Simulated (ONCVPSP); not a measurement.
Building the ONCV potential for Ca (Z = 20) (PBE, fully relativistic).

```
Element                 : Ca
Generator               : ONCVPSP 4.0.1
Type                    : optimised norm-conserving Vanderbilt (ONCV)
Functional              : PBE
Relativity              : fully relativistic
Frozen core             : [Ne]
Valence charge          : 10
Reference configuration : 3s2 3p6 4s1.5 4p0.5
Partial waves           : 3s+4s: rc 1.70 bohr, ncon 5, nbas 9, qcut 7.9 1/bohr, 2 projectors; 3p+4p: rc 1.90 bohr, ncon 3, nbas 7, qcut 6.5 1/bohr, 2 projectors; d scattering state at 0.02 Ha: rc 1.60 bohr, ncon 4, nbas 7, qcut 6.3 1/bohr, 2 projectors, debl 3.4 Ha
Local potential         : polynomial inside 1.10 bohr (lpopt 5, dvloc0 0 Ha)
Core correction         : Teter function, fcfact 3.5, rcfact 1.65
```

Open shells are filled in proportion to 2j + 1.

In the d channel the program set the typed energies aside and used 0.050, 3.450 Ha (j = l + 1/2; the other j can differ).

(1) Estimate the cutoffs (Ha) at which the residual kinetic energy of the hardest occupied pseudo-wave falls to 1 and 0.1 mHa per electron.

(2) What does a ghost test show?

(3) Which valence shell sets the plane-wave cutoff?

(4) Tests: 3s2 3p6 4s2 4p0; 3s2 3p6 4s1 4p0; 3s2 3p6 4s0 4p0; 3s2 3p6 4s1 4p1. Which has the largest error in its energy relative to the reference configuration, and how large is it?

Answers

(1) 22 Ha and 26 Ha. The cutoffs count occupied waves only; projector 2 of the d channel, the hardest unoccupied one, needs 81 Ha at the loose tolerance.

(2) No bound ghost flagged; no localised positive-energy state flagged.

(3) 3s: 22 Ha for 1 mHa per electron, against 17 Ha for 4s.

(4) 3s2 3p6 4s0 4p0, with -0.2 meV (all-electron minus pseudo) on +16.93 eV.

Run time: the ONCVPSP run behind this needed 6.2 s on one thread (processor not recorded).
